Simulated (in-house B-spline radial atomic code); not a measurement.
**Ionising Am LII (Am51+) with different functionals**

Computed with a radial B-spline atomic code at the basis-set limit: scalar-relativistic (spin-free X2C) Hamiltonian, Fermi nucleus of rms radius 5.9048 fm, spin-polarised at highest spin, spherical fractional occupations for the functionals. The ionisation energy is the difference of two self-consistent energies, [Kr] 4d8 → [Kr] 4d7, without Breit or QED terms; ε is the level of the shell that loses the electron (its least bound occupied spin orbital). There is no spin-orbit coupling in this Hamiltonian.

Hybrids are left out here: with spherical fractional occupations of an open shell their exact exchange keeps a self-interaction that integer-occupation calculations don't have.

| method | rung | ΔSCF (eV) | -ε(4d) (eV) |
| --- | --- | --- | --- |
| OLYP | GGA | 3053.8 | 3016.7 |
| BLYP | GGA | ? | ? |
| revTPSS | meta-GGA | 3049.6 | 3012.5 |
| TPSS | meta-GGA | ? | ? |

(1) What does BLYP give?

(2) What does TPSS give?

(3) How do they compare with the NIST value?

Answers

(1) ΔSCF 3049.4 eV, and -ε(4d) = 3012.2 eV.

(2) ΔSCF 3049.5 eV, and -ε(4d) = 3012.5 eV.

(3) NIST lists 3021 eV ± 4 (tabulated theory, ground level to ground level). Errors run from +28.4 to +32.8 eV. The correlated functionals all miss on the same side by more than they spread, so the cause is common to them (spin-orbit coupling, Breit-QED terms, multiplet and fine-structure energies, or a listed next ion that isn't the cheapest removal here) and closeness doesn't rank the functionals.

Time and hardware: 4 timed runs behind this took 0.19 to 0.33 s of wall time each, on one thread (processor not recorded).
